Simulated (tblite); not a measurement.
Input of a run (GFN2-xTB geometry optimisation, gas phase (tblite 0.8.0)), started from a force field or distance geometry:
```
{"job": {"kind": "relax", "xc": "GFN2-xTB", "basis": "xTB"}, "charge": 0, "multiplicity": 1}
O     -3.239500     0.980500     0.230000
C     -2.477100     0.147500     0.664200
C     -1.003500     0.036500     0.293400
C     -0.598400     0.966600    -0.608700
C      0.591500     1.186500    -1.163700
C      1.740700     0.536400    -1.007600
C      1.949900    -0.647600    -0.095700
O      3.075800    -1.119500    -0.057400
C      0.923500    -1.325000     0.792900
C     -0.368400    -0.963000     0.911600
H     -2.831200    -0.606200     1.402200
H     -1.364500     1.666200    -0.938600
H      0.622300     2.027400    -1.862300
H      2.624100     0.867300    -1.561000
H      1.277000    -2.158100     1.373700
H     -0.929800    -1.586500     1.615700
```

Output (eV, eV/Å):
```
step      E/eV     max force
  0    -767.45239    4.504
  1    -767.80460    2.548
  2    -767.92406    0.848
  3    -767.97144    0.638
  4    -768.01507    0.633
  5    -768.05271    0.589
  6    -768.06700    0.394
  7    -768.07868    0.291
  8    -768.08635    0.229
  9    -768.08948    0.117
 10    -768.09029    0.100
 11    -768.09074    0.068
 12    -768.09137    0.069
 13    -768.09199    0.053
 14    -768.09232    0.050
 15    -768.09250    0.037
 16    -768.09262    0.037
 17    -768.09271    0.036
 18    -768.09279    0.036
 19    -768.09285    0.033
 20    -768.09293    0.026
 21    -768.09299    0.018
 22    -768.09302    0.015
 23    -768.09304    0.011
 24    -768.09306    0.014
 25    -768.09309    0.012
 26    -768.09311    0.009
```

Task: Summarise the run.

Result: The energy falls by 0.641 eV over 26 L-BFGS steps, the largest force on an atom goes from 4.50 to 0.009 eV/Å, and the atoms move by 0.077 Å rms after alignment. The bond that changes most is C3–C10 (unsaturated ring carbon to unsaturated ring CH carbon), which lengthens by 0.092 Å. Bonds longer at the end by more than 0.005 Å: 5 of 16; shorter: 8. Among the angles that change most is C5–C6–C7, from 125.1° to 131.4°. The energy never rose by more than 1e-5 eV on the way. The first step brought 55 % of the lowering.

Task: What are the final bond lengths?

Result: O1=C2 1.203 Å, C2–C3 1.481 Å, C3–C4 1.367 Å, C4–C5 1.415 Å, C5–C6 1.353 Å, C6–C7 1.464 Å, C7=O8 1.223 Å, C7–C9 1.463 Å, C9–C10 1.348 Å, C3–C10 1.428 Å, C2–H11 1.107 Å, C4–H12 1.085 Å, C5–H13 1.084 Å, C6–H14 1.085 Å, C9–H15 1.084 Å, C10–H16 1.086 Å. Numbering counts from 1 in the input's order; the species is `O=Cc1cccc(=O)cc1`.

On Arm Neoverse V1, one thread, on a shared host, this took 0.17 s of wall time.

Its GFN2-xTB frequencies are all real (lowest 18 cm⁻¹). One conformer, not necessarily the lowest.

The values belong to the conformer `[O:1]=[CH:2][c:3]1[cH:4][cH:5][cH:6][c:7](=[O:8])[cH:9][cH:10]1`: O1–C2–C3–C4 0°.

All values are computed, not measured.
